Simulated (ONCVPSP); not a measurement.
# An odd input for ONCVPSP 4.0.1 (Ra)

Command:

```bash
oncvpsp.x < Ra.dat > Ra.out
```

Input:

```
# ATOM AND REFERENCE CONFIGURATION
# atsym  z   nc   nv     iexc    psfile
  Ra 88.00   13    4        4      upf
#
#   n    l    f
    1    0    2.00
    2    0    2.00
    2    1    6.00
    3    0    2.00
    3    1    6.00
    3    2   10.00
    4    0    2.00
    4    1    6.00
    4    2   10.00
    4    3   14.00
    5    0    2.00
    5    1    6.00
    5    2   10.00
    6    0    2.00
    6    1    6.00
    6    2    1.00
    7    0    1.00
#
# PSEUDOPOTENTIAL AND OPTIMIZATION
# lmax
    2
#
#   l,   rc,      ep,       ncon, nbas, qcut
    0    2.65    0.00    5    9   25.00
    1    2.35    0.00    4    9    3.80
    2    3.65    0.00    3    7    2.90
#
# LOCAL POTENTIAL
# lloc, lpopt,  rc(5),   dvloc0
    4    5    1.55    4.00
#
# VANDERBILT-KLEINMAN-BYLANDER PROJECTORs
# l, nproj, debl
    0    2    3.40
    1    3    0.40
    2    2    0.50
#
# MODEL CORE CHARGE
# icmod, fcfact, rcfact
    0    0.00    0.00
#
# LOG DERIVATIVE ANALYSIS
# epsh1, epsh2, depsh
   -3.00    5.00    0.02
#
# OUTPUT GRID
# rlmax, drl
    6.00    0.01
#
# TEST CONFIGURATIONS
# ncnf
    4
# nvcnf
#   n    l    f
    4
    6    0    2.00
    6    1    6.00
    6    2    0.00
    7    0    2.00
#
    4
    6    0    2.00
    6    1    6.00
    6    2    0.00
    7    0    1.00
#
    4
    6    0    2.00
    6    1    6.00
    6    2    0.00
    7    0    0.00
#
    4
    6    0    1.00
    6    1    6.00
    6    2    0.00
    7    0    2.00
#
```

This is an input that runs to its end, with one change: qcut of l = 0 set to 25.00. The unchanged file is no sound one. Note: no bound ghost flagged; GHOST(+) flagged for s at 48.2 eV, p at 182.9 eV.

**Question.** How does the run end?

**Answer.** The program stops during the generation: "ERROR pspot: first pseudo wave function has node, program will stop".

```
Begin loop to  construct optimized pseudo wave functions
and semi-local pseudopoentials for all angular momenta

Calculating optimized projector #   1

 for l=   0

    Fraction of norm inside rc  0.948185
    Optimizing pswf for qcut=  25.00 a_B^-1,  ecut= 312.50 Ha
    Residual kinetic energy error= -5.77D+02 Ha
 ERROR pspot:  first pseudo wave function has node,          program will stop
 ERROR pspot: try changing psp parameters for this l
```

Run times: of two timed runs behind this (1 unconverged or failed), the shorter lasted 0.19 s of wall time and the longer 4.1 s, on one thread (processor not recorded).
